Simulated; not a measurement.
Consider the redistribution: `[CH3][Sb]([CH3])[OH]` + `[O]=[W]([OH])([F])=[S]` → `[CH3][SbH][OH]` + `C[O][W](=[O])([F])=[S]`.

Isolated molecules relaxed with PBE0-D4/def2-TZVP; ΔE leaves out vibrations. CCSD(T)/CBS adds triple-zeta CCSD(T) − MP2 to the extrapolated MP2 energy (def2 sets, frozen cores). Functionals use def2-TZVPP. B3LYP here is the variant with VWN-RPA as its local correlation; programs differ in this. def2 core potentials past Kr. For Sb, W outer-core shells are correlated without core-valence functions, which leaves a few kJ/mol of doubt a bond. Each species was taken in one conformer, which may not be the lowest.

```tsv
level	ΔE (kJ/mol)	difference from CCSD(T)/CBS
PBE-D4	70.1	-8.8
r2SCAN-D4	72.0	-6.9
PBE0-D4	70.6	-8.3
B3LYP-D4	64.8	-14.1
ωB97X-V	67.7	-11.2
ωB97M-V	73.2	-5.7
B2PLYP	67.9	-11.0
PBE	69.0	-9.9
r2SCAN	72.0	-6.9
PBE0	69.8	-9.1
B3LYP	63.0	-15.9
HF/def2-TZVPP	55.0	-23.9
MP2/def2-TZVPP	78.7	-0.2
SCS-MP2/def2-TZVPP	71.5	-7.4
CCSD/def2-TZVPP	70.0	-8.9
CCSD(T)/def2-TZVPP	71.0	-7.9
HF/def2-QZVPP	55.1	-23.8
MP2/def2-QZVPP	83.3	4.4
SCS-MP2/def2-QZVPP	75.9	-3.0
HF/CBS(def2)	55.1	-23.8
MP2/CBS(def2)	86.6	7.7
CCSD/CBS(def2)	77.9	-1.0
CCSD(T)/CBS	78.9	0
```

Largest T1 diagnostic among the species: 0.023, so the coupled-cluster value is less sure than usual.

In def2-TZVPP, CCSD(T) changes the Hartree–Fock value by +16.0 kJ/mol (the triples alone add +1.0 kJ/mol) and MP2 changes it by +23.8 kJ/mol.

CCSD(T)/CBS has its own doubt, a few kJ/mol and more with outer-core shells, so smaller differences from it don't rank the levels.

Wall-clock times of runs on species here (6 to 11 atoms): PBE-D4/def2-TZVPP single point (4 runs), 2 to 4 s each; r2SCAN-D4/def2-TZVPP single point (4 runs), 3.8 to 9 s each; MP2/def2-QZVPP single point (4 runs), 14 to 34 s each; CCSD(T)/def2-TZVPP single point (4 runs), 76 s to 11 min each. They ran on 2 to 4 threads of Arm Neoverse V1 or Arm Neoverse V2. The hosts were shared, so the times are rough. The program was a development build.
